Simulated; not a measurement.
Values are calculated unless marked as measured or tabulated.
Effect of the nuclear size on neutral actinium, [Rn] 6d1 7s2. Level of theory: Dirac Kohn-Sham, relativistic LDA (MacDonald-Vosko exchange, VWN5 correlation), spin-unpolarised, spherical densities, finite nucleus; open shells fill j = l - 1/2 first; Fermi nuclear charge, rms radius 5.6697 fm (a radial shooting solver on a logarithmic mesh with Libxc functionals). The rms radius is varied about that value; shifts are against it.

\begin{tabular}{lrrrrrrrrr}
rms radius (fm) & total energy shift (eV) & density at nucleus (e/bohr^3) & 1s1/2 shift (meV) & 2s1/2 shift (meV) & 6s1/2 shift (meV) & 6p1/2 shift (meV) & 7s1/2 shift (meV) & 6d3/2 shift (meV) & 7p1/2 (empty) shift (meV) \\ \hline
5.0857 & -50.9 & 5.042e+06 & -19800 & -3220 & -8.12 & 0.933 & -0.617 & 0.762 & 0.325 \\
5.2105 & -40.3 & 4.978e+06 & -15600 & -2550 & -6.42 & 0.737 & -0.488 & 0.603 & 0.257 \\
5.6697 & 0 & 4.763e+06 & 0.000 & 0.000 & 0.000 & 0.000 & 0.000 & 0.000 & 0.000 \\
6.1686 & 45.6 & 4.557e+06 & 17700 & 2880 & 7.26 & -0.832 & 0.552 & -0.682 & -0.290 \\
7.0021 & 126 & 4.264e+06 & 48800 & 7950 & 20.0 & -2.29 & 1.52 & -1.88 & -0.800 \\
\end{tabular}

Slopes of the eigenvalues against <r^2> in GHz/fm^2, as finite differences over the two radii next to the reference (eigenvalue slopes, not the field-shift constants of lines): 1s1/2 739000, 2s1/2 121000, 6s1/2 304, 6p1/2 -34.8, 7s1/2 23.1, 6d3/2 -28.5, 7p1/2 (empty) -12.1.

Timing: 5 timed runs behind this needed 0.19 to 0.2 s of wall time each (median 0.2 s), on one thread (processor not recorded).
